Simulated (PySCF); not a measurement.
Mean harmonic wavenumber (cm⁻¹) of eight boron compounds: PBE-D3(BJ) beside B3LYP-D3(BJ), computed with PySCF for isolated molecules in the bases named; differences from unrounded values. The eight are the first of their class met in an unordered collection, after screening for sound electronic states; none was chosen by its value. Each level has its own optimised geometry.

| molecule | basis | B3LYP-D3(BJ) |
|---|---|---|
| C₂H₈BNO, SMILES CCOBN | def2-SVP | 1472 |
| C3H5BO2, SMILES C=CB(O)C=O | def2-SVP | 1315 |
| B(Me)(Et)(OH) (C₃H₉BO), SMILES CCB(C)O | def2-SVP | 1471 |
| B(H)(F)(NMe2) (C₂H₇BFN), SMILES CN(C)BF | def2-SVP | 1445 |
| B(F)(Cl)2(NH3) (BCl2FH3N), SMILES ClB(F)Cl.N (of its parts, which are bonded in the computed structure), neutral, multiplicity 1 | def2-SVP | 1203 |
| C₂H₈BN, SMILES CCBN | def2-SVP | 1536 |
| B(OMe)(PH2)2 (CH7BOP2), SMILES COB(P)P | def2-SVP | 1202 |
| B(OH)2(OMe) (CH₅BO₃), SMILES OB(OC)O | def2-SVP | 1395 |

### Question
Estimate the PBE-D3(BJ) values and say how PBE-D3(BJ) differs from B3LYP-D3(BJ) over the set. (The exact figures need the calculation; the answer reports its results.)

### Answer

```csv
molecule,PBE-D3(BJ),difference
"C₂H₈BNO, SMILES CCOBN",1434,-38
"C3H5BO2, SMILES C=CB(O)C=O",1278,-37
"B(Me)(Et)(OH) (C₃H₉BO), SMILES CCB(C)O",1434,-37
"B(H)(F)(NMe2) (C₂H₇BFN), SMILES CN(C)BF",1407,-38
"B(F)(Cl)2(NH3) (BCl2FH3N), SMILES ClB(F)Cl.N (of its parts, which are bonded in the computed structure), neutral, multiplicity 1",1171,-33
"C₂H₈BN, SMILES CCBN",1499,-38
"B(OMe)(PH2)2 (CH7BOP2), SMILES COB(P)P",1167,-35
"B(OH)2(OMe) (CH₅BO₃), SMILES OB(OC)O",1356,-39
```
PBE-D3(BJ) lies below B3LYP-D3(BJ) in 8 and above it in 0 of the eight; the mean signed difference is -37 and the largest -39 cm⁻¹.
